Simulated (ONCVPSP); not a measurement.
# Building the ONCV potential for tellurium (Te) (PBEsol, scalar-relativistic).

Te, optimised norm-conserving Vanderbilt (ONCV), made with ONCVPSP 4.0.1 (PBEsol, scalar-relativistic). Core [Kr] 4d10, reference 5s2 5p4. Waves: 5s: rc 1.40 bohr, ncon 5, nbas 10, qcut 5.2 1/bohr, 2 projectors, debl 1 Ha; 5p: rc 1.70 bohr, ncon 4, nbas 8, qcut 3.9 1/bohr, 2 projectors, debl 0.7 Ha. Local part: polynomial inside 1.15 bohr (lpopt 5, dvloc0 2 Ha). Core correction: none.

All-electron outer shells of the reference configuration (PBEsol, scalar-relativistic, ld1.x):

| shell | level (eV) | outermost node (bohr) | outermost maximum (bohr) |
| --- | --- | --- | --- |
| 4p | -114.23 | 0.38 | 0.74 |
| 4d | -41.59 | 0.36 | 0.81 |
| 5s | -15.15 | 0.91 | 1.80 |
| 5p | -5.97 | 1.00 | 2.17 |

(1) Does the generator finish with these settings?

Answers

(1) No. ONCVPSP 4.0.1 stopped with "optimize: ERROR ps0norm > uunorm, code will stop": the continuity conditions at rc already need more norm inside rc than the all-electron wave has, so norm conservation cannot be met. It happened in the s channel.

Timing: the ONCVPSP run behind this lasted 0.51 s of wall time on one thread (processor not recorded).
